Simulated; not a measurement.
Sr3+, configuration [Ne] 3s2 3p5 3d10 4s2 4p6 (not the ground configuration). Method: scalar-relativistic Kohn-Sham, PBEsol, spin-polarised, spherical densities, finite nucleus; open shells are filled with parallel spins first (spin-orbit coupling, left out, can overturn this in heavy ions); Fermi nuclear charge, rms radius 4.224 fm; computed with a radial shooting solver on a logarithmic mesh with Libxc functionals.

Normalised radial functions P(r) = r R(r), r in bohr:

r,3d up,3d down,4s down
0.002865,0.0000,0.0000,0.0688
0.003283,0.0000,0.0000,0.0771
0.003731,0.0001,0.0001,0.0856
0.00424,0.0001,0.0001,0.0949
0.004819,0.0001,0.0001,0.1048
0.005477,0.0002,0.0002,0.1153
0.006275,0.0003,0.0003,0.1271
0.007132,0.0004,0.0004,0.1386
0.008106,0.0006,0.0006,0.1504
0.009213,0.0008,0.0008,0.1621
0.01056,0.0012,0.0012,0.1741
0.012,0.0017,0.0017,0.1846
0.01363,0.0024,0.0024,0.1936
0.0155,0.0035,0.0035,0.2005
0.01761,0.0050,0.0050,0.2044
0.02018,0.0072,0.0072,0.2043
0.02293,0.0102,0.0102,0.1989
0.02607,0.0143,0.0143,0.1873
0.02963,0.0201,0.0201,0.1684
0.03394,0.0285,0.0285,0.1391
0.03858,0.0396,0.0396,0.1022
0.04384,0.0544,0.0544,0.0559
0.04983,0.0744,0.0744,0.0008
0.05664,0.1008,0.1008,-0.0616
0.06489,0.1377,0.1377,-0.1330
0.07375,0.1828,0.1828,-0.2004
0.08382,0.2399,0.2399,-0.2623
0.09526,0.3107,0.3107,-0.3116
0.1091,0.4026,0.4027,-0.3413
0.124,0.5055,0.5055,-0.3397
0.141,0.6236,0.6237,-0.3029
0.1602,0.7549,0.7550,-0.2276
0.1821,0.8949,0.8949,-0.1151
0.2086,1.0458,1.0457,0.0367
0.2371,1.1806,1.1802,0.1948
0.2695,1.2978,1.2969,0.3467
0.3063,1.3859,1.3845,0.4682
0.3509,1.4361,1.4343,0.5366
0.3989,1.4345,1.4324,0.5236
0.4533,1.3822,1.3803,0.4259
0.5152,1.2817,1.2803,0.2471
0.5856,1.1406,1.1400,0.0049
0.6709,0.9597,0.9602,-0.2889
0.7625,0.7761,0.7777,-0.5610
0.8667,0.5957,0.5982,-0.7912
0.985,0.4321,0.4350,-0.9495
1.128,0.2868,0.2896,-1.0188
1.283,0.1813,0.1838,-0.9890
1.458,0.1060,0.1078,-0.8819
1.657,0.0567,0.0579,-0.7241
1.883,0.0275,0.0282,-0.5465
2.157,0.0112,0.0116,-0.3678
2.452,0.0043,0.0044,-0.2299
2.787,0.0014,0.0015,-0.1299
3.167,0.0004,0.0004,-0.0657
3.629,0.0001,0.0001,-0.0277
4.124,0.0000,0.0000,-0.0106
4.687,0.0000,0.0000,-0.0035

3d up: eigenvalue -174.69 eV, 0 radial nodes, <r> = 0.486 bohr, 90 % of the charge inside 0.783 bohr. 3d down: eigenvalue -172.88 eV, 0 radial nodes, <r> = 0.487 bohr, 90 % of the charge inside 0.786 bohr. 4s down: eigenvalue -72.409 eV, 3 radial nodes at r = 0.0499, 0.202, 0.587 bohr, <r> = 1.29 bohr, 90 % of the charge inside 1.88 bohr.

Timing: the calculation behind this took 0.22 s of wall time on one thread (processor not recorded).
